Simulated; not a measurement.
**Energy profile**

The step: C₂H₆Si (C[Si]C) + H₂O → C₂H₈OSi (C[SiH](C)O); bonds formed: Si1–H4; dative contacts that become bonds: Si1–O5; bonds broken: H4–O5 (atoms numbered as in the saddle structure below).

```xyz
12
angstrom
Si -0.6761 0.3121 0.2128
C 0.8563 1.2529 0.7500
C -0.2154 -1.5119 0.3053
H -1.6669 0.8441 -1.0010
O -0.6656 0.6296 -1.6892
H 1.7352 0.8912 0.2057
H 0.7510 2.3247 0.5741
H 1.0341 1.1050 1.8200
H 0.7199 -1.6997 -0.2355
H -0.9963 -2.1600 -0.0989
H -0.0572 -1.8056 1.3480
H -0.8190 -0.1823 -2.1914
```

Electronic energies by CCSD(T) at an estimated basis limit (MP2 extrapolated from triple and quadruple zeta, plus CCSD(T) − MP2 in triple zeta), on PBE0-D4/def2-TZVP structures; C2H8OSi, singlet; no counterpoise correction. Basis: def2-TZVPP and def2-QZVPP; cores frozen in the correlated methods. Extrapolation: Hartree–Fock as exp(−7.88 √X), correlation as X^−2.97.

Problem. Give the profile in eV, counted from the separated reactants. (An estimate is asked for; the value comes from the calculation.)

Solution. The calculation gives:
```
                                                                                                                    point      eV
separated: C2H6Si (linked as [CH3][Si][CH3]; Si1, C2, C3, H6, H7, H8, H9, H10, H11; singlet) + H2O (H4, O5, H12; singlet)   0.000
                                                                                                          start structure  -0.486
                                                                                                                   saddle   0.281
                                                                                                            end structure  -3.389
```

T1 diagnostic: at most 0.014. The restricted Hartree–Fock reference is unstable towards an unrestricted one at one or more of these structures.

Losses and insertions of silylenes and their heavier kin drive the gas-phase chemistry of silicon and germanium vapour deposition.

For scale, one of the runs: CCSD(T)/def2-TZVPP, 247 basis functions, launched by `dft run in.yaml --threads 4 --pin off --events-out ev --progress --plain --max-ram 9574MiB`. Time: 2.1 min of wall clock on 4 CPU threads of an Intel Xeon; the host was shared. Peak host memory: 5.1 GiB.
